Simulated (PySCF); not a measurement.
C₃H₉FOSi. Atoms are numbered in the order given.

```xyz
15

C     -0.9919    -1.1784     0.9772
C     -0.6974    -0.0952    -0.0419
C     -1.8902     0.7897    -0.3329
F     -0.3662    -0.7725    -1.2697
Si     0.9501     0.8172     0.2897
O      2.1480    -0.3304     0.1167
H     -1.8271    -1.8095     0.6295
H     -0.1101    -1.8190     1.1336
H     -1.2695    -0.7338     1.9460
H     -1.6687     1.5011    -1.1431
H     -2.1731     1.3640     0.5641
H     -2.7565     0.1779    -0.6367
H      1.0500     1.3572     1.6742
H      1.0609     1.9299    -0.7035
H      1.9815    -0.9097    -0.6404
```
Charge 0, spin multiplicity 1.

Geometry optimised at r2SCAN-D4/def2-SVP. The structure was generated by enumeration, and PubChem lists no compound with its InChIKey, so it may never have been made. The values are those of a single conformer.

Computed with PySCF with PBE/def2-TZVP.

ESP charges are fitted to the potential on shells at 1.4 to 2.0 van der Waals radii. Atomic charges (e):

```
atom  ESP fit  Löwdin    IAO  meta-Löwdin
----  -------  ------  -----  -----------
C1      -0.58   -0.29  -0.44        -0.36
C2       0.46   -0.49   0.04         0.09
C3      -0.68   -0.29  -0.44        -0.35
F4      -0.27    0.09  -0.34        -0.34
Si5      0.41    0.20   0.95         0.81
O6      -0.58   -0.12  -0.77        -0.72
H7       0.17    0.13   0.15         0.12
H8       0.15    0.13   0.15         0.12
H9       0.16    0.14   0.15         0.13
H10      0.17    0.13   0.15         0.12
H11      0.18    0.14   0.15         0.12
H12      0.20    0.13   0.15         0.12
H13     -0.07   -0.03  -0.13        -0.10
H14     -0.10   -0.04  -0.15        -0.11
H15      0.39    0.18   0.37         0.35
```

Computed Mayer and Wiberg (Löwdin basis) orders of the bonds:
```csv
bond,Mayer,Wiberg
C1–C2,0.99,1.26
C2–C3,0.97,1.27
C2–F4,0.93,1.45
C2–Si5,0.95,0.97
Si5–O6,1.20,1.68
C1–H7,0.95,0.89
C1–H8,0.96,0.89
C1–H9,0.95,0.88
C3–H10,0.96,0.89
C3–H11,0.95,0.88
C3–H12,0.95,0.89
Si5–H13,0.92,0.93
Si5–H14,0.91,0.92
O6–H15,0.87,1.00
```
